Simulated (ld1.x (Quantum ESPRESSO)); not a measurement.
## curium ultrasoft: all-electron and pseudo phase curves

- Element: Cm
- Generator: ld1.x (Quantum ESPRESSO) 7.5
- Type: ultrasoft
- Functional: LDA (PZ)
- Relativity: scalar-relativistic
- Frozen core: [Xe] 4f14
- Valence charge: 28
- Reference configuration: 5d10 5f7 6s2 6p6 6d1 7s2 7p0
- Partial waves: 6s (bound): rcut 1.80, rcutus 2.00 bohr; 7s (bound): rcut 1.80, rcutus 2.00 bohr; 6p (bound): rcut 2.70, rcutus 2.95 bohr; 7p (bound, empty): rcut 2.70, rcutus 2.95 bohr; 5d (bound): rcut 1.05, rcutus 1.20 bohr; 6d (bound): rcut 1.05, rcutus 1.20 bohr; 5f (bound): rcut 1.05, rcutus 1.30 bohr; 5f channel at 2.4 Ry: rcut 1.05, rcutus 1.30 bohr
- Local potential: all-electron potential smoothed inside 1.75 bohr (lloc = -1)
- Core correction: none
- Augmentation charge: PSQ, radius 0.80 bohr

The phase is arctan(r·u′/u) with u = r·R(r), unwrapped; energies in Ry, scanned from -11 to 5 Ry. A pole is an energy at which the radial function vanishes at the test radius. The pseudo phase is shifted by a multiple of π to meet the all-electron one at the reference energy, and phase errors are pseudo minus all-electron; the curves can meet again beyond the range given. Levels narrower than the energy grid can be missing from the lists of poles.

```json
{"channel": "s", "radius (bohr)": "3.21", "reference energy (Ry)": "-0.35", "poles, all-electron": "-4.14, 1.49", "poles, pseudo": "-4.14, 1.45, 2.65", "unbroken range about the reference energy with phases within 0.05 rad": "below 2.2", "phase error 1 Ry above the reference energy (rad)": "-0.002"}
{"channel": "p", "radius (bohr)": "3.21", "reference energy (Ry)": "-0.09", "poles, all-electron": "-1.81, 3.10", "poles, pseudo": "-2.02, -1.94, -1.85, 1.77", "unbroken range about the reference energy with phases within 0.05 rad": "-1.6 to 0.3", "phase error 1 Ry above the reference energy (rad)": "-0.372"}
{"channel": "d", "radius (bohr)": "3.21", "reference energy (Ry)": "-0.16", "poles, all-electron": "0.54", "poles, pseudo": "0.54", "unbroken range about the reference energy with phases within 0.05 rad": "the whole range", "phase error 1 Ry above the reference energy (rad)": "+0.000"}
{"channel": "f", "radius (bohr)": "3.21", "reference energy (Ry)": "-0.51", "poles, all-electron": "-0.47, 3.23", "poles, pseudo": "-0.47, 3.23", "unbroken range about the reference energy with phases within 0.05 rad": "the whole range", "phase error 1 Ry above the reference energy (rad)": "+0.000"}
```

The ghost test of this file was not conclusive. Its overlap operator is not positive definite in a basis up to 400 Ry (lowest eigenvalue p -0.30), so the file is unfit for use: the generalised eigenproblem breaks down once the basis is large enough, and its test numbers describe a broken file.

Phases in the d channel:

```csv
E (Ry),all-electron,pseudo
-11.00,1.476,1.476
-10.76,1.475,1.475
-10.52,1.474,1.474
-10.28,1.473,1.473
-10.04,1.472,1.472
-9.80,1.470,1.470
-9.56,1.469,1.469
-9.32,1.468,1.468
-9.08,1.466,1.466
-8.84,1.465,1.465
-8.60,1.463,1.463
-8.36,1.462,1.462
-8.12,1.460,1.460
-7.88,1.458,1.458
-7.64,1.457,1.457
-7.40,1.455,1.455
-7.16,1.453,1.453
-6.92,1.451,1.451
-6.68,1.448,1.448
-6.44,1.446,1.446
-6.20,1.444,1.444
-5.96,1.441,1.441
-5.72,1.438,1.438
-5.48,1.435,1.435
-5.24,1.432,1.432
-5.00,1.428,1.428
-4.76,1.424,1.424
-4.52,1.420,1.420
-4.28,1.416,1.416
-4.04,1.411,1.411
-3.80,1.405,1.405
-3.56,1.399,1.399
-3.32,1.393,1.393
-3.08,1.385,1.385
-2.84,1.376,1.376
-2.60,1.366,1.366
-2.36,1.354,1.354
-2.12,1.339,1.339
-1.88,1.321,1.321
-1.64,1.298,1.298
-1.40,1.266,1.266
-1.16,1.220,1.220
-0.92,1.146,1.146
-0.68,1.002,1.002
-0.44,0.618,0.618
-0.20,-0.492,-0.491
0.04,-1.219,-1.219
0.28,-1.453,-1.452
0.52,-1.563,-1.563
0.76,-1.633,-1.633
1.00,-1.689,-1.689
1.24,-1.741,-1.741
1.48,-1.798,-1.798
1.72,-1.870,-1.870
1.96,-1.974,-1.974
2.20,-2.150,-2.149
2.44,-2.508,-2.504
2.68,-3.216,-3.208
2.92,-3.892,-3.887
3.16,-4.223,-4.220
3.40,-4.385,-4.383
3.64,-4.479,-4.478
3.88,-4.540,-4.539
4.12,-4.583,-4.582
4.36,-4.616,-4.615
4.60,-4.642,-4.641
4.84,-4.664,-4.663
```

Time and hardware: the run behind this took 5.3 s on one thread (processor not recorded).
